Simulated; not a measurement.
The numbers below are computed, except where a source is named.
Species: the berkelium ion Bk4+. Configuration: [Rn] 5f6 6f1 (not the ground configuration).

Level of theory: Dirac Kohn-Sham, BLYP, spin-unpolarised, spherical densities, point nucleus; open shells fill j = l - 1/2 first (a radial shooting solver on a logarithmic mesh with Libxc functionals).

Energy parts (eV):
total: -876927.70
kinetic: 1112313.89
electron-nucleus: -2294105.57
Hartree: 319244.90
exchange-correlation: -14380.91

Orbitals (lengths in bohr, moments of r in powers of bohr):
orbital,occ.,eigenvalue (eV),<1/r>
1s1/2,2,-132075.7,136.2
2s1/2,2,-25218.14,34.81
2p1/2,2,-24348.41,34.64
2p3/2,4,-19344.87,24.24
3s1/2,2,-6513.427,12.56
3p1/2,2,-6120.200,12.44
3p3/2,4,-4951.151,9.677
3d3/2,4,-4345.977,9.581
3d5/2,6,-4116.643,9.058
4s1/2,2,-1750.784,5.386
4p1/2,2,-1571.324,5.266
4p3/2,4,-1258.345,4.319
4d3/2,4,-978.1979,4.144
4d5/2,6,-921.8448,3.960
4f5/2,6,-552.8915,3.713
4f7/2,8,-537.5552,3.644
5s1/2,2,-440.2219,2.430
5p1/2,2,-367.8058,2.315
5p3/2,4,-288.6363,1.958
5d3/2,4,-183.2258,1.744
5d5/2,6,-171.3278,1.673
5f5/2,6,-56.3477,1.220
5f7/2,0,-54.5706,1.193
6s1/2,2,-104.4583,1.053
6p1/2,2,-81.7849,0.9518
6p3/2,4,-66.9864,0.8099
6f5/2,1,-18.4355,0.3456
6f7/2,0,-18.2944,0.3427

The highest occupied level is 6f5/2 at -18.435 eV. The configuration is held as typed, so some empty levels lie below it. The density falls to 0.001 e/bohr^3 at r = 4.36 bohr. Summed over all electrons, <r^2> = 57.41 bohr^2, which gives a Langevin (diamagnetic) susceptibility term of -45.5 x 10^-6 cm^3/mol.

The calculation behind this took 0.21 s of wall time on one thread (processor not recorded).
